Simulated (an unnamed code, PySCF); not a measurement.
Al(H)2(F)(HNMe2) (C₂H₉AlFN), SMILES CNC.[AlH2][F] (of its parts, which are bonded in the computed structure), neutral, multiplicity 1. Atoms are numbered in the order given.

```xyz
14

Al     1.0054     0.6819     0.2520
H      2.0902    -0.1432     1.0912
H      1.3023     1.1936    -1.2349
F      0.0050     1.6945     1.1757
C      0.1260    -1.8197    -0.9864
N     -0.3886    -0.7780    -0.0952
C     -1.6459    -0.1804    -0.5579
H     -0.6081    -2.6276    -1.1394
H      0.3688    -1.3694    -1.9593
H      1.0482    -2.2402    -0.5612
H     -0.5450    -1.1873     0.8285
H     -2.4368    -0.9379    -0.6829
H     -1.4664     0.3133    -1.5240
H     -1.9577     0.5854     0.1637
```

The structure is a stationary point at PBE0-D3(BJ)/def2-SVP.

Two levels are set side by side: PBE-D3(BJ)/def2-SVP (unnamed code) and PBE0-D3(BJ)/def2-SVP (unnamed code). Each level has its own optimised geometry; the coordinates shown are those of the second. Frequencies come from the Hessian of PySCF at each geometry. Differences are taken from unrounded values.

```json
[
 {"quantity": "mean bond length (Å)", "PBE0-D3(BJ)": "1.346", "PBE-D3(BJ)": "1.357", "PBE-D3(BJ) minus PBE0-D3(BJ)": "0.011"},
 {"quantity": "bond Al1–F4 (Å)", "PBE0-D3(BJ)": "1.697", "PBE-D3(BJ)": "1.711", "PBE-D3(BJ) minus PBE0-D3(BJ)": "0.014"},
 {"quantity": "bond Al1–N6 (Å)", "PBE0-D3(BJ)": "2.048", "PBE-D3(BJ)": "2.068", "PBE-D3(BJ) minus PBE0-D3(BJ)": "0.020"},
 {"quantity": "bond C5–N6 (Å)", "PBE0-D3(BJ)": "1.464", "PBE-D3(BJ)": "1.476", "PBE-D3(BJ) minus PBE0-D3(BJ)": "0.012"},
 {"quantity": "bond N6–C7 (Å)", "PBE0-D3(BJ)": "1.467", "PBE-D3(BJ)": "1.479", "PBE-D3(BJ) minus PBE0-D3(BJ)": "0.012"},
 {"quantity": "bond Al1–H2 (Å)", "PBE0-D3(BJ)": "1.601", "PBE-D3(BJ)": "1.611", "PBE-D3(BJ) minus PBE0-D3(BJ)": "0.011"},
 {"quantity": "bond Al1–H3 (Å)", "PBE0-D3(BJ)": "1.600", "PBE-D3(BJ)": "1.610", "PBE-D3(BJ) minus PBE0-D3(BJ)": "0.010"},
 {"quantity": "bond C5–H8 (Å)", "PBE0-D3(BJ)": "1.102", "PBE-D3(BJ)": "1.111", "PBE-D3(BJ) minus PBE0-D3(BJ)": "0.008"},
 {"quantity": "bond C5–H9 (Å)", "PBE0-D3(BJ)": "1.099", "PBE-D3(BJ)": "1.107", "PBE-D3(BJ) minus PBE0-D3(BJ)": "0.008"},
 {"quantity": "bond C5–H10 (Å)", "PBE0-D3(BJ)": "1.099", "PBE-D3(BJ)": "1.107", "PBE-D3(BJ) minus PBE0-D3(BJ)": "0.008"},
 {"quantity": "bond N6–H11 (Å)", "PBE0-D3(BJ)": "1.022", "PBE-D3(BJ)": "1.032", "PBE-D3(BJ) minus PBE0-D3(BJ)": "0.009"},
 {"quantity": "bond C7–H12 (Å)", "PBE0-D3(BJ)": "1.102", "PBE-D3(BJ)": "1.111", "PBE-D3(BJ) minus PBE0-D3(BJ)": "0.008"},
 {"quantity": "bond C7–H13 (Å)", "PBE0-D3(BJ)": "1.100", "PBE-D3(BJ)": "1.108", "PBE-D3(BJ) minus PBE0-D3(BJ)": "0.008"},
 {"quantity": "bond C7–H14 (Å)", "PBE0-D3(BJ)": "1.097", "PBE-D3(BJ)": "1.106", "PBE-D3(BJ) minus PBE0-D3(BJ)": "0.008"},
 {"quantity": "highest harmonic wavenumber (cm⁻¹)", "PBE0-D3(BJ)": "3522", "PBE-D3(BJ)": "3397", "PBE-D3(BJ) minus PBE0-D3(BJ)": "-125"},
 {"quantity": "mean harmonic wavenumber (cm⁻¹)", "PBE0-D3(BJ)": "1376", "PBE-D3(BJ)": "1331", "PBE-D3(BJ) minus PBE0-D3(BJ)": "-45"},
 {"quantity": "zero-point energy (kcal/mol)", "PBE0-D3(BJ)": "70.81", "PBE-D3(BJ)": "68.51", "PBE-D3(BJ) minus PBE0-D3(BJ)": "-2.30"}
]
```

GGA bonds tend to be longer and softer than those of functionals with exact exchange. Differences between two approximate levels are no errors against the true value.
